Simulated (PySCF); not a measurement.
Work out the structure from these simulated measurements.

Formula: C2H9As2B.

- XPS: B1s 195.0, C1s 290.3, C1s 290.6 eV [ΔSCF SCAN, pcX-2 on the ionised atom, pcseg-1 elsewhere, spin-free X2C]
- Triplet: lowest triplet excitation (Tamm–Dancoff): 5.30 eV [TDA wB97X-D/def2-SVPD]
- 13C NMR: chemical shifts (computed TMS as zero) by class: 43.9 (1 C), 25.3 (1 C) ppm [GIAO CAM-B3LYP/pcSseg-2]
- Valence photoelectron: vertical ionisation energy: 9.08 eV [ΔSCF wB97X-D/def2-SVPD]
- NMR, other nuclei: isotropic shieldings of nuclei other than C and H, by class: 76 (1 B), 1569 (1 As), 1963 (1 As) ppm [GIAO CAM-B3LYP/pcSseg-2]
- Rotational structure: rotational constants A, B, C: 3.945, 0.775, 0.674 GHz [PBE0-D3(BJ)/def2-SVP]
- Polarisability: 104.0 au [wB97X-D/def2-SVPD]
- Couplings: largest of the computed one-bond spin–spin couplings (means over like bonds): 13C–1H +152.5, 11B–1H +143.9 (×2), 13C–1H +140.0, 13C–1H +139.7, 13C–11B +51.1, 13C–13C +38.7 Hz [B3LYP/pcJ-1 (pcSseg-1 on As), spin–dipole term left out for some pairs]
- Dipole: 0.73 D [wB97X-D/def2-SVPD]
- UV, first state: lowest singlet excitation: 5.96 eV (208 nm, f = 0.057) [TDDFT wB97X-D/def2-SVPD]

Electronic properties: PySCF, gas phase, density fitting. Levels stand in brackets. One conformer (not necessarily the lowest) at the PBE0-D3(BJ)/def2-SVP geometry, without solvent, vibrations or thermal averaging. Relativistic effects, spin–orbit coupling among them, are left out (core-ionisation runs apart) although an element past zinc is present. NMR classes are plain means over equivalent atoms (diastereotopic ones count apart unless rotation or inversion swaps them), as if these changed places fast.

Q: Give a SMILES that accounts for the data.

A: Numbering: `[BH2:1][C@H:2]([AsH2:3])[CH2:4][AsH2:5]`. 2 carbons fall into 2 classes; from least to most shielded: sp3 carbon bound to boron [C2] (43.9 ppm), chain CH2 carbon [C4] (25.3 ppm). The other shieldings belong to: 76 ppm, three-coordinate boron [B1]; 1569 ppm, arsenic bonded to C and 2 H [As5]; 1963 ppm, arsenic bonded to C and 2 H [As3]. The couplings run between: +152.5 Hz, sp3 carbon bound to boron [C2] and its hydrogen; +143.9 Hz, three-coordinate boron [B1] and its hydrogen (with 1 like pair); +140.0 Hz, chain CH2 carbon [C4] and its hydrogen; +139.7 Hz, chain CH2 carbon [C4] and its hydrogen; +51.1 Hz, sp3 carbon bound to boron [C2] and three-coordinate boron [B1]; +38.7 Hz, sp3 carbon bound to boron [C2] and chain CH2 carbon [C4]. The core levels belong to: B1s 195.0 eV, three-coordinate boron [B1]; C1s 290.3 eV, sp3 carbon bound to boron [C2]; C1s 290.6 eV, chain CH2 carbon [C4]. No core level of As was computed. The hole state at 195.0 eV has ⟨S²⟩ = 0.84 against 0.75, so that value is less sure. The first electron is taken from the HOMO, whose largest Löwdin shares are 0.48 on an arsenic bonded to C and 2 H, 0.14 on the sp3 carbon bound to boron, 0.10 on the chain CH2 carbon and 0.07 on the three-coordinate boron. The optimised geometry has point group C1 and is an asymmetric top. Structure: `B[C@H]([AsH2])C[AsH2]`. The assignments are read from this structure; whether some other isomer fits the data as well wasn't checked. The mirror image fits equally. NMR values of atoms bound to As lack the spin–orbit term that these neighbours bring.

The values belong to the conformer `[BH2:1][C@H:2]([AsH2:3])[CH2:4][AsH2:5]`: B1–C2–C4–As5 171°, H–As3–C2–B1 -11°, H–As3–C2–B1 82°, H–As5–C4–C2 44°, H–As5–C4–C2 -49°.

Timing: 5 timed runs behind this (inputs of 14 atoms) took 29 s to 2.4 min of wall time each (median 93 s), on one thread of Arm Neoverse V2. For example: PBE0-D3(BJ)/def2-SVP geometry optimisation, 93 s; CAM-B3LYP/pcSseg-2 NMR shielding, 1.9 min; TDDFT wB97X-D/def2-SVPD, 2.4 min. Each time covers all that its run computed. The hosts were shared with other jobs, which can slow a run.
